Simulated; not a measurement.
Species: Ti16+. Configuration: [He] 2s2 2p2.

All-electron calculation, scalar-relativistic Kohn-Sham, PBE, spin-unpolarised, spherical densities, point nucleus. Program: a radial shooting solver on a logarithmic mesh with Libxc functionals.

Energy parts (Ry):
part                       energy
total                 -1321.93959
kinetic                1336.27847
electron-nucleus      -2790.84721
Hartree                 177.91891
exchange-correlation    -45.28976

Orbitals (lengths in bohr, moments of r in powers of bohr; r(max) is where P^2 peaks; r(90%) holds 90 % of the orbital's charge):
\begin{tabular}{lrrrrrr}
orbital & occ. & eigenvalue (Ry) & r(max) & <r> & r(90%) & <r^4> \\ \hline
1s & 2 & -414.5255 & 0.04549 & 0.06928 & 0.124 & 0.0001062 \\
2s & 2 & -84.38621 & 0.2555 & 0.2994 & 0.459 & 0.01851 \\
2p & 2 & -79.48276 & 0.2041 & 0.2595 & 0.419 & 0.01284 \\
\end{tabular}

The highest occupied level is 2p at -1081.4 eV. The density falls to 0.001 e/bohr^3 at r = 0.92 bohr.

The calculation behind this took 0.04 s on one thread (processor not recorded).
